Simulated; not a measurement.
Q: All-electron atom: Fm II in [Rn] 5f(up 6.5, down 5.5) 7s(up 0.5, down 0.5) (fractional occupations, a model configuration). All-electron calculation, non-relativistic Kohn-Sham, r2SCAN, spin-polarised, spherical densities, point nucleus; meta-GGA in the generalised Kohn-Sham scheme; relativity is left out, which matters for an element this heavy. Program: a radial shooting solver on a logarithmic mesh with Libxc functionals. Some entries of the table are withheld. Estimate them.

| orbital | occ. | eigenvalue (hartree) | <1/r> (bohr^-1) | r(max) (bohr) |
|---|---|---|---|---|
| 1s up | 1 | -4393.940 | 99.43 | 0.01004 |
| 1s down | 1 | -4393.940 | 99.43 | 0.01004 |
| 2s up | 1 | -776.3653 | 23.68 | 0.05417 |
| 2s down | 1 | -776.3650 | 23.68 | 0.05417 |
| 2p up | 3 | -753.0239 | 23.71 | 0.04190 |
| 2p down | 3 | -753.0237 | 23.71 | 0.04190 |
| 3s up | 1 | -201.4347 | 9.403 | 0.1456 |
| 3s down | 1 | -201.4235 | 9.403 | 0.1456 |
| 3p up | 3 | -189.8304 | 9.364 | 0.1362 |
| 3p down | 3 | -189.8203 | 9.364 | 0.1362 |
| 3d up | 5 | -168.1719 | 9.318 | 0.1059 |
| 3d down | 5 | -168.1648 | 9.318 | 0.1059 |
| 4s up | 1 | -53.25135 | 4.339 | 0.3138 |
| 4s down | 1 | -53.24985 | 4.339 | 0.3138 |
| 4p up | 3 | -47.70506 | 4.262 | 0.3099 |
| 4p down | 3 | -47.70301 | 4.262 | 0.3099 |
| 4d up | 5 | -37.33905 | 4.119 | 0.2965 |
| 4d down | 5 | -37.33548 | 4.119 | 0.2965 |
| 4f up | 7 | -22.89690 | 3.909 | 0.2479 |
| 4f down | 7 | -22.88943 | 3.908 | 0.2480 |
| 5s up | 1 | -11.81200 | 2.052 | 0.6325 |
| 5s down | 1 | -11.78157 | 2.053 | 0.6323 |
| 5p up | 3 | -9.54112 | 1.963 | 0.6476 |
| 5p down | 3 | -9.50955 | 1.964 | 0.6473 |
| 5d up | 5 | -5.50894 | 1.767 | 0.6833 |
| 5d down | 5 | -5.47554 | 1.768 | 0.6830 |
| 6s up | 1 | -1.71533 | (1) | 1.369 |
| 6s down | 1 | -1.69944 | (2) | 1.372 |
| 6p up | 3 | -1.09904 | 0.7429 | (3) |
| 6p down | 3 | -1.08773 | 0.7387 | (4) |
| 5f up | 6.5 | -0.75946 | 1.300 | 0.7910 |
| 5f down | 5.5 | -0.72845 | 1.296 | 0.7911 |
| 7s up | 0.5 | -0.28624 | 0.2852 | 3.813 |
| 7s down | 0.5 | -0.28457 | 0.2837 | 3.833 |

A: 
(1) 6s up <1/r> (bohr^-1): 0.8441
(2) 6s down <1/r> (bohr^-1): 0.8400
(3) 6p up r(max) (bohr): 1.500
(4) 6p down r(max) (bohr): 1.505

Cost: the run behind this took 0.22 s of wall time on one thread (processor not recorded).
